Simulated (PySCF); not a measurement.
# Charge-transfer reorganisation: `C=C1CCC(C(C)=O)CC1`, C$_{9}$H$_{14}$O

Geometry:
```tsv
atom	x (Å)	y (Å)	z (Å)
C1	-3.172	0.240	0.088
C2	-1.878	0.078	0.320
C3	-1.253	-1.258	0.645
C4	-0.080	-1.574	-0.296
C5	0.949	-0.438	-0.378
C6	1.834	-0.347	0.863
C7	2.883	0.748	0.901
O8	1.740	-1.120	1.771
C9	0.254	0.897	-0.716
C10	-0.890	1.218	0.257
H11	-3.864	-0.583	0.127
H12	-3.589	1.207	-0.142
H13	-1.995	-2.046	0.581
H14	-0.888	-1.242	1.668
H15	-0.470	-1.742	-1.298
H16	0.404	-2.490	0.019
H17	1.642	-0.659	-1.191
H18	3.647	0.480	1.619
H19	3.332	0.913	-0.073
H20	2.428	1.682	1.217
H21	-0.153	0.818	-1.720
H22	0.968	1.714	-0.737
H23	-0.482	1.390	1.253
H24	-1.384	2.136	-0.043
```

Theory: PySCF 2.14.0, UHF/6-31+G* four-point reorganisation energy, gas phase. Geometry: HF/6-31+G*.

The conformer changes in this relaxation, which adds to the reorganisation energy.

Problem. What is the inner reorganisation energy for hole transfer, with the ionisation energy?

Solution. λ = 0.457 (surface of the oxidised species) + 0.582 (surface of the starting species) = 1.039 eV. The ionisation energy is 7.85 eV vertical and 7.39 eV adiabatic without zero-point energy; at the relaxed geometry of the oxidised species the two energies differ by 6.81 eV. Largest bond changes: C1–C2 1.325 → 1.420 Å, C10–C2 1.511 → 1.484 Å, C2–C3 1.510 → 1.483 Å, C6–C7 1.517 → 1.503 Å, C3–H14 1.086 → 1.094 Å. ⟨S²⟩ of the relaxed oxidised species 0.756.
